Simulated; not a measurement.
The multiplicity was assumed; other spin states weren't computed. def2 core potentials replace the inner electrons of Zr.

Z-matrix (Å, degrees):
```
O
Zr 1 2.0803
O 2 2.0798 1 90.46
Zr 3 2.0799 2 117.09 1 -73.34
O 4 2.0792 3 90.44 2 73.31
Zr 5 2.0799 4 117.12 3 -73.32
Zr 3 2.0802 2 117.10 1 73.33
O 7 2.0795 3 90.34 2 -73.37
Zr 8 2.0790 7 117.09 3 73.48
Zr 8 2.0793 9 117.11 1 73.48
O 10 2.2303 8 83.21 9 69.02
C 11 1.2755 10 133.91 8 -27.00
O 12 1.2738 11 125.43 10 -6.90
C 12 1.5141 13 117.89 9 -174.29
H 14 1.1039 12 111.28 13 2.30
H 14 1.1080 15 110.28 12 -121.24
H 14 1.1085 15 110.03 16 -117.44
O 7 2.2318 8 83.19 9 -69.06
C 18 1.2751 7 133.89 8 27.32
O 19 1.2741 18 125.44 7 6.29
C 19 1.5143 20 117.71 9 175.73
H 21 1.1041 19 111.13 20 -13.50
H 21 1.1067 22 110.90 19 122.44
H 21 1.1095 22 109.13 23 117.57
O 6 2.2319 5 83.19 4 -144.13
C 25 1.2753 6 133.77 5 -26.57
O 26 1.2739 25 125.46 6 -7.75
C 26 1.5140 27 117.68 10 -171.97
H 28 1.1043 26 111.18 27 -15.17
H 28 1.1065 29 111.07 26 123.17
H 28 1.1097 29 108.93 30 117.64
O 2 2.2321 3 83.16 4 144.16
C 32 1.2752 2 133.83 3 26.83
O 33 1.2739 32 125.47 2 7.28
C 33 1.5143 34 117.81 7 173.11
H 35 1.1040 33 111.28 34 6.86
H 35 1.1075 36 110.65 33 -122.36
H 35 1.1091 36 109.61 37 -117.45
O 2 2.2333 3 83.02 4 69.28
C 39 1.2753 2 133.90 3 -27.41
O 40 1.2738 39 125.48 2 -6.61
C 40 1.5145 41 117.82 4 -174.22
H 42 1.1039 40 111.27 41 2.74
H 42 1.1080 43 110.32 40 -121.35
H 42 1.1085 43 109.99 44 -117.39
O 4 2.2336 5 83.08 6 144.07
C 46 1.2750 4 133.80 5 26.92
O 47 1.2744 46 125.45 4 7.65
C 47 1.5138 48 117.51 10 171.20
H 49 1.1045 47 111.06 48 20.52
H 49 1.1059 50 111.24 47 -123.55
H 49 1.1099 50 108.48 51 -117.81
O 9 2.2339 8 142.13 10 152.65
C 53 1.2750 9 133.76 8 -55.09
O 54 1.2742 53 125.48 9 8.03
C 54 1.5140 55 117.52 2 171.17
H 56 1.1045 54 111.09 55 20.39
H 56 1.1059 57 111.25 54 -123.55
H 56 1.1100 57 108.48 58 -117.77
O 9 2.2340 8 142.17 10 -5.62
C 60 1.2748 9 133.73 8 55.06
O 61 1.2743 60 125.48 9 -8.25
C 61 1.5140 62 117.40 6 -170.82
H 63 1.1048 61 110.98 62 -24.57
H 63 1.1054 64 111.32 61 123.77
H 63 1.1101 64 108.14 65 117.94
O 7 2.2345 8 83.03 9 -143.85
C 67 1.2746 7 133.87 8 -27.67
O 68 1.2745 67 125.45 7 -6.02
C 68 1.5144 69 117.35 10 -176.14
H 70 1.1048 68 110.75 69 25.83
H 70 1.1054 71 111.22 68 -123.26
H 70 1.1100 71 108.09 72 -117.94
O 4 2.2346 5 142.22 6 -152.42
C 74 1.2747 4 133.78 5 54.69
O 75 1.2746 74 125.46 4 -7.85
C 75 1.5137 76 117.35 7 -170.73
H 77 1.1048 75 110.93 76 -25.44
H 77 1.1054 78 111.33 75 123.80
H 77 1.1100 78 108.08 79 118.00
O 6 2.2346 5 82.97 4 -69.31
C 81 1.2749 6 133.92 5 27.70
O 82 1.2742 81 125.47 6 6.10
C 82 1.5146 83 117.64 4 175.56
H 84 1.1042 82 111.09 83 -14.73
H 84 1.1066 85 110.97 82 122.59
H 84 1.1095 85 109.00 86 117.55
O 2 2.2359 3 142.17 4 5.81
C 88 1.2746 2 133.74 3 -54.80
O 89 1.2746 88 125.47 2 8.04
C 89 1.5139 90 117.28 6 170.61
H 91 1.1050 89 110.87 90 27.61
H 91 1.1052 92 111.35 89 -123.88
H 91 1.1101 92 107.90 93 -118.07
O 4 2.2723 5 70.03 6 -141.83
H 95 0.9728 4 115.37 5 -131.02
O 6 2.2725 5 70.00 4 141.81
H 97 0.9728 6 115.49 5 130.95
O 9 2.2726 8 70.00 10 141.97
H 99 0.9727 9 115.71 8 131.24
O 4 2.2732 5 69.98 6 -4.85
H 101 0.9727 4 116.04 5 131.02
```
Charge 0, multiplicity 1.

### Question
What is the computed vertical ionisation energy (Delta-SCF), dipole moment, HOMO–LUMO gap, total energy and HOMO (PBE-D3(BJ)/def2-SVP)?

### Answer

```
Quantity                                      Result
--------------------------------------  ------------
vertical ionisation energy (Delta-SCF)       7.36 eV
dipole moment                                 0.41 D
HOMO–LUMO gap                                4.06 eV
total energy                            -98631.60 eV
HOMO                                        -5.92 eV
```
